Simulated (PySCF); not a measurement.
C₂H₇NSi₂ (SMILES N[SiH2]C#C[SiH3]), singlet, geometry from GFN2-xTB.

PySCF was given this input:
```python
from pyscf import gto, scf, mcscf
import numpy

mol = gto.Mole()
mol.atom = '''
    Si    2.89745878    0.48457917    0.00153822
    C     1.09769382    0.09318946    0.14558347
    C    -0.08065251   -0.16950485    0.24958997
    Si   -1.89890734   -0.54691757    0.36593103
    N    -2.84887686    0.09857738   -0.92168498
    H     3.05045394    1.64038600   -0.88861149
    H     3.41582086    0.79562747    1.33687021
    H     3.58464956   -0.68316787   -0.55845963
    H    -2.06741767   -1.99904452    0.29012575
    H    -2.41538927    0.07483191    1.58639139
    H    -2.73853194   -0.28473473   -1.84658446
    H    -2.96941538    1.09668978   -0.98354703
'''
mol.basis = '6-31g'
mol.verbose = 3
mol.build()

mf = scf.RHF(mol)
mf.kernel()
mc = mcscf.CASSCF(mf, 4, 2)
mc.fix_spin_(ss=0.0)
mc.kernel()
occ = numpy.linalg.eigvalsh(mc.fcisolver.make_rdm1(mc.ci, mc.ncas, mc.nelecas))[::-1]
ss = mc.fcisolver.spin_square(mc.ci, mc.ncas, mc.nelecas)[0]
print('natural occupations', occ.round(4), ' <S^2>', round(ss, 4))
```

Q: Estimate the nuclear repulsion energy that CASSCF(2,4)/6-31G in PySCF returns for this input.

A: 234.4251 Eh

Q: What is the computed SCF-reference HOMO energy (CASSCF(2,4)/6-31G)?

A: -10.51 eV

Q: Estimate the number of basis functions that CASSCF(2,4)/6-31G returns for this input.

A: 67

Q: Predict the SCF-reference dipole moment from CASSCF(2,4)/6-31G.

A: 1.45 D

Q: Predict the SCF-reference HOMO-LUMO gap from CASSCF(2,4)/6-31G.

A: 13.68 eV

Q: What SCF-reference Mulliken (on the basis functions themselves) charges in atom order does CASSCF(2,4)/6-31G give?

A: Si1 0.98, C2 -0.48, C3 -0.43, Si4 1.27, N5 -1.14, H6 -0.18, H7 -0.18, H8 -0.18, H9 -0.19, H10 -0.19, H11 0.35, H12 0.35
